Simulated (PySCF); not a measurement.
CH8GeN2OSi.
Atom-mapped SMILES: `[O:1]=[CH:2][NH:3][GeH2:4][NH:5][SiH3:6]` (hydrogens: H7 on C2; H8 on N3; H9, H10 on Ge4; H11 on N5; H12, H13, H14 on Si6)

Level: PBE0/pcSseg-1 and CAM-B3LYP/def2-SVPD in PySCF, non-relativistic, on one gas-phase PBE0-D3(BJ)/def2-SVP geometry that isn't relaxed in the solvent. The solvent is an IEF-PCM continuum (Bondi radii, 1.10 Å for H, scaled by 1.2). Specific hydrogen bonds and non-electrostatic terms are outside this model. Spin–orbit coupling is left out although an atom past zinc is present.

Gas phase at PBE0/pcSseg-1: HOMO -7.32 eV, LUMO 0.09 eV, dipole 3.02 D.

Q: What does the continuum do to the energy, the frontier levels and the dipole at PBE0/pcSseg-1 in tetrahydrofuran and dimethylsulfoxide?

A: 
```json
{"solvent": "tetrahydrofuran", "ε": "7.426", "E(solvent) − E(gas) (kcal/mol)": "-5.65", "polarisation term (kcal/mol)": "-6.51", "distortion of the solute (kcal/mol)": "0.86", "HOMO (eV)": "-7.28", "LUMO (eV)": "0.18", "dipole (D)": "3.83"}
{"solvent": "dimethylsulfoxide", "ε": "46.83", "E(solvent) − E(gas) (kcal/mol)": "-6.92", "polarisation term (kcal/mol)": "-8.23", "distortion of the solute (kcal/mol)": "1.31", "HOMO (eV)": "-7.29", "LUMO (eV)": "0.18", "dipole (D)": "4.04"}
```

The polarisation term is half the interaction of the solute with the surface charges that it induces; the rest is the cost of distorting the solute's density. The sum is the electrostatic part of solvation alone. From tetrahydrofuran to dimethylsulfoxide the lowering changes by a factor 1.22, Onsager's factor (ε − 1)/(2ε + 1) by 1.19 and ε itself by 6.3.

Q: Which radius a makes the point-dipole formula ΔE = −[(ε − 1)/(2ε + 1)]·μ²/a³ give the value in dimethylsulfoxide, with the gas-phase dipole?

A: μ = 1.186 au and |ΔE| = 0.01103 Eh give a = 2.09 Å; the farthest nucleus lies 3.66 Å from the centroid of the nuclei, so such a sphere wouldn't even hold the nuclei. The formula assumes a rigid point dipole at the centre of a sphere.

Q: Which Hirshfeld charges (PBE0/pcSseg-1) respond most in dimethylsulfoxide (means over atoms taken as equivalent)?

A: 
```csv
atoms,environment,gas (e),solvent (e),change
O1,amide oxygen,-0.278,-0.323,-0.045
H8,amide N–H hydrogen,+0.131,+0.152,+0.021
H7,formyl hydrogen,+0.050,+0.064,+0.014
N3,amide nitrogen,-0.211,-0.199,+0.012
N5,silicon-bound nitrogen,-0.331,-0.335,-0.004
H9/H10,Ge–H hydrogen,-0.059,-0.057,+0.002
C2,amide carbonyl carbon,+0.130,+0.132,+0.002
H12/H13/H14,Si–H hydrogen,-0.085,-0.087,-0.002
Si6,SiH3 silicon,+0.337,+0.338,+0.001
Ge4,germanium bonded to 2 N and 2 H,+0.436,+0.436,0.000
H11,N–H hydrogen,+0.110,+0.110,0.000
```

Q: Which Mayer bond orders change most in dimethylsulfoxide?

A: 
```tsv
bond	length (Å)	gas	solvent	change
O1–C2	1.216	1.833	1.784	-0.049
C2–N3	1.351	1.193	1.234	+0.041
Ge4–N5	1.819	0.897	0.883	-0.014
N3–Ge4	1.879	0.688	0.700	+0.012
N3–H8	1.014	0.923	0.911	-0.012
N5–Si6	1.735	0.979	0.985	+0.006
Si6–H13	1.495	0.930	0.926	-0.004
Ge4–H10	1.535	0.958	0.961	+0.003
```

Q: How do the nuclear quadrupole coupling constants eQVzz/h respond in dimethylsulfoxide?

A: 
| nucleus | Q (barn) | gas (MHz) | solvent (MHz) | η gas | η solvent |
| --- | --- | --- | --- | --- | --- |
| 17O at O1 | -0.0256 | 9.18 | 8.92 | 0.02 | 0.09 |
| 14N at N3 | 0.02044 | -3.46 | -3.13 | 0.36 | 0.32 |
| 73Ge at Ge4 | -0.196 | -50.60 | -49.46 | 0.94 | 0.99 |
| 14N at N5 | 0.02044 | -4.07 | -3.99 | 0.17 | 0.15 |

Gas phase at CAM-B3LYP/def2-SVPD: HOMO -8.76 eV, LUMO 0.81 eV, dipole 3.07 D.

Q: What does the continuum do to the energy, the frontier levels and the dipole at CAM-B3LYP/def2-SVPD in dimethylsulfoxide?

A: 
```tsv
solvent	ε	E(solvent) − E(gas) (kcal/mol)	polarisation term (kcal/mol)	distortion of the solute (kcal/mol)	HOMO (eV)	LUMO (eV)	dipole (D)
dimethylsulfoxide	46.83	-7.23	-8.86	1.63	-8.70	0.93	4.29
```

Q: How does the static polarisability (CAM-B3LYP/def2-SVPD, frozen core, with the continuum's full static response) change?

A: 
```tsv
medium	isotropic (au)	principal values (au)	⟨r²⟩ of the electrons (bohr²)
gas	86.8	78.8, 85.3, 96.4	1242.7
dimethylsulfoxide	115.8	108.1, 117.5, 121.9	1242.7
```

The isotropic value in dimethylsulfoxide is 1.33 times the gas-phase one; no cavity-field correction is applied. ⟨r²⟩ is taken about the centre of nuclear charge.

Time: 30 s wall; peak memory 1.2 GiB. Hardware: an Arm Neoverse V1 with one thread (shared host). This is the whole shielding run at PBE0/pcSseg-1 in dimethylsulfoxide, SCF included.

Conformer computed: `[O:1]=[CH:2][NH:3][GeH2:4][NH:5][SiH3:6]`: O1–C2–N3–Ge4 1°, C2–N3–Ge4–N5 56°, N3–Ge4–N5–Si6 100°.
